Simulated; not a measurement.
`[SiH3]B1CN1` + `C[SiH](F)F` → `CB1CN1` + `F[SiH](F)[SiH3]`  (redistribution)

Calculated with an electronic-structure code (gas phase, PBE0-D4/def2-TZVP geometries, no zero-point term in ΔE). CBS: MP2 limit from def2 TZ/QZ plus the TZ coupled-cluster correction, frozen cores. DFT in def2-TZVPP. B3LYP here is the variant with VWN-RPA as its local correlation; programs differ in this. HSE06 is defined as in plane-wave codes.

```json
{"level": "LDA (SPW92)", "ΔE (kcal/mol)": "2.7", "difference from CCSD(T)/CBS": "-1.9"}
{"level": "PBE-D4", "ΔE (kcal/mol)": "2.4", "difference from CCSD(T)/CBS": "-2.2"}
{"level": "revPBE-D4", "ΔE (kcal/mol)": "2.7", "difference from CCSD(T)/CBS": "-1.9"}
{"level": "BLYP-D4", "ΔE (kcal/mol)": "2.9", "difference from CCSD(T)/CBS": "-1.7"}
{"level": "r2SCAN-D4", "ΔE (kcal/mol)": "3.9", "difference from CCSD(T)/CBS": "-0.7"}
{"level": "PBE0-D4", "ΔE (kcal/mol)": "2.9", "difference from CCSD(T)/CBS": "-1.7"}
{"level": "B3LYP-D4", "ΔE (kcal/mol)": "3.2", "difference from CCSD(T)/CBS": "-1.4"}
{"level": "r2SCAN0-D4", "ΔE (kcal/mol)": "4.0", "difference from CCSD(T)/CBS": "-0.6"}
{"level": "HSE06-D4", "ΔE (kcal/mol)": "2.9", "difference from CCSD(T)/CBS": "-1.7"}
{"level": "BHLYP-D4", "ΔE (kcal/mol)": "3.5", "difference from CCSD(T)/CBS": "-1.1"}
{"level": "CAM-B3LYP-D4", "ΔE (kcal/mol)": "3.6", "difference from CCSD(T)/CBS": "-1.0"}
{"level": "ωB97X-V", "ΔE (kcal/mol)": "3.6", "difference from CCSD(T)/CBS": "-1.0"}
{"level": "ωB97M-V", "ΔE (kcal/mol)": "4.4", "difference from CCSD(T)/CBS": "-0.2"}
{"level": "B2PLYP", "ΔE (kcal/mol)": "4.1", "difference from CCSD(T)/CBS": "-0.5"}
{"level": "PBE-QIDH", "ΔE (kcal/mol)": "4.1", "difference from CCSD(T)/CBS": "-0.5"}
{"level": "PBE", "ΔE (kcal/mol)": "2.4", "difference from CCSD(T)/CBS": "-2.2"}
{"level": "revPBE", "ΔE (kcal/mol)": "2.3", "difference from CCSD(T)/CBS": "-2.3"}
{"level": "BLYP", "ΔE (kcal/mol)": "2.7", "difference from CCSD(T)/CBS": "-1.9"}
{"level": "r2SCAN", "ΔE (kcal/mol)": "3.9", "difference from CCSD(T)/CBS": "-0.7"}
{"level": "PBE0", "ΔE (kcal/mol)": "2.9", "difference from CCSD(T)/CBS": "-1.7"}
{"level": "B3LYP", "ΔE (kcal/mol)": "3.2", "difference from CCSD(T)/CBS": "-1.4"}
{"level": "r2SCANh", "ΔE (kcal/mol)": "4.0", "difference from CCSD(T)/CBS": "-0.6"}
{"level": "r2SCAN0", "ΔE (kcal/mol)": "4.0", "difference from CCSD(T)/CBS": "-0.6"}
{"level": "HSE06", "ΔE (kcal/mol)": "2.9", "difference from CCSD(T)/CBS": "-1.7"}
{"level": "BHLYP", "ΔE (kcal/mol)": "3.6", "difference from CCSD(T)/CBS": "-1.0"}
{"level": "CAM-B3LYP", "ΔE (kcal/mol)": "3.6", "difference from CCSD(T)/CBS": "-1.0"}
{"level": "LC-ωPBE", "ΔE (kcal/mol)": "3.5", "difference from CCSD(T)/CBS": "-1.1"}
{"level": "MP2/def2-SVP", "ΔE (kcal/mol)": "5.2", "difference from CCSD(T)/CBS": "0.6"}
{"level": "CCSD/def2-SVP", "ΔE (kcal/mol)": "4.6", "difference from CCSD(T)/CBS": "0.0"}
{"level": "CCSD(T)/def2-SVP", "ΔE (kcal/mol)": "4.8", "difference from CCSD(T)/CBS": "0.2"}
{"level": "HF/def2-TZVPP", "ΔE (kcal/mol)": "3.7", "difference from CCSD(T)/CBS": "-0.9"}
{"level": "MP2/def2-TZVPP", "ΔE (kcal/mol)": "5.4", "difference from CCSD(T)/CBS": "0.8"}
{"level": "SCS-MP2/def2-TZVPP", "ΔE (kcal/mol)": "5.2", "difference from CCSD(T)/CBS": "0.6"}
{"level": "CCSD/def2-TZVPP", "ΔE (kcal/mol)": "4.6", "difference from CCSD(T)/CBS": "0.0"}
{"level": "CCSD(T)/def2-TZVPP", "ΔE (kcal/mol)": "4.8", "difference from CCSD(T)/CBS": "0.2"}
{"level": "HF/def2-QZVPP", "ΔE (kcal/mol)": "3.7", "difference from CCSD(T)/CBS": "-0.9"}
{"level": "SCS-MP2/def2-QZVPP", "ΔE (kcal/mol)": "5.0", "difference from CCSD(T)/CBS": "0.4"}
{"level": "HF/CBS(def2)", "ΔE (kcal/mol)": "3.7", "difference from CCSD(T)/CBS": "-0.9"}
{"level": "MP2/CBS(def2)", "ΔE (kcal/mol)": "5.1", "difference from CCSD(T)/CBS": "0.5"}
{"level": "CCSD/CBS(def2)", "ΔE (kcal/mol)": "4.4", "difference from CCSD(T)/CBS": "-0.2"}
{"level": "CCSD(T)/CBS", "ΔE (kcal/mol)": "4.6", "difference from CCSD(T)/CBS": "0"}
```

Largest T1 diagnostic among the species: 0.014.

In def2-TZVPP, CCSD(T) changes the Hartree–Fock value by +1.1 kcal/mol (the triples alone add +0.2 kcal/mol) and MP2 changes it by +1.6 kcal/mol. Leaving LDA and LC-ωPBE aside and taking each functional with its dispersion term where it has one, the values spread over 2.0 kcal/mol, from PBE-D4 to ωB97M-V.

CCSD(T)/CBS has its own doubt, a few kJ/mol and more with outer-core shells, so smaller differences from it don't rank the levels.

Wall-clock times of runs on species here (8 to 10 atoms): revPBE-D4/def2-TZVPP single point (4 runs), 2.1 to 2.8 s each; BHLYP-D4/def2-TZVPP single point (4 runs), 2.9 to 3.5 s each; CAM-B3LYP-D4/def2-TZVPP single point (4 runs), 3.2 to 3.8 s each; r2SCAN-D4/def2-TZVPP single point (4 runs), 5 to 6 s each; wB97M-V/def2-TZVPP single point (4 runs), 10 to 14 s each; PBE0-D4/def2-TZVP vibrational analysis (4 runs), 1.9 to 2.4 min each. They ran on 2 threads of AMD EPYC 7R13 or Arm Neoverse V1 (where recorded). Some hosts were shared, and the program was a development build.
